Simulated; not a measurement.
Computed with an electronic-structure code on PBE0-D4/def2-TZVP structures; ΔE is electronic, products minus reactants. CCSD(T)/CBS is the MP2 limit (def2-TZVPP, def2-QZVPP) plus CCSD(T) − MP2 in def2-TZVPP, frozen cores. This one scheme is used for every species. Functionals use def2-TZVPP. For Se outer-core shells are correlated without core-valence functions, which leaves a few kJ/mol of doubt a bond. Scalar relativity is left out up to krypton. Each species was taken in one conformer, which may not be the lowest.

Consider the formal exchange of groups at the Si–Se bond: `SB[SiH2][SeH]` + `CF` → `FC[SiH2]BS` + H₂Se.

```json
{"level": "PBE0-D4", "ΔE (eV)": "0.92"}
{"level": "ωB97X-V", "ΔE (eV)": "0.86"}
{"level": "MP2/def2-TZVPP", "ΔE (eV)": "0.97"}
{"level": "SCS-MP2/def2-QZVPP", "ΔE (eV)": "0.95"}
```

(1) What does CCSD(T)/CBS give? (An estimate is asked.)

Largest T1 diagnostic among the species: 0.014.

Answers

(1) Computed: +0.93 eV. The listed levels differ from it by -0.01, -0.07, 0.04, 0.02 eV.

The D4 term adds +0.04 eV with B3LYP and +0.02 eV with PBE0; it sums over pairs of atoms, weighted by their polarisabilities, and B3LYP, whose exchange is more repulsive, gets the larger term. From PBE to PBE0 (25 % exact exchange), in def2-TZVPP and without D4, ΔE moves by +0.04 eV.

B3LYP here is the variant with VWN-RPA as its local correlation; programs differ in this.

CCSD(T)/CBS has its own doubt, a few kJ/mol and more with outer-core shells, so smaller differences from it don't rank the levels.

Wall-clock times of runs on species here (3 to 11 atoms): PBE0-D4/def2-TZVPP single point (4 runs), 0.55 to 4.3 s each; PBE0-D4/def2-TZVP vibrational analysis (3 runs), 4.5 s to 1.9 min each; PBE0-D4/def2-TZVP relaxation (4 runs), 3.7 to 28 s each; CCSD(T)/def2-TZVPP single point (4 runs), 1.4 s to 3.4 min each. They ran on 2 to 4 threads of various AMD EPYC, Arm Neoverse and Intel Xeon processors (where recorded). Some hosts were shared, so the times are rough. The program was a development build.
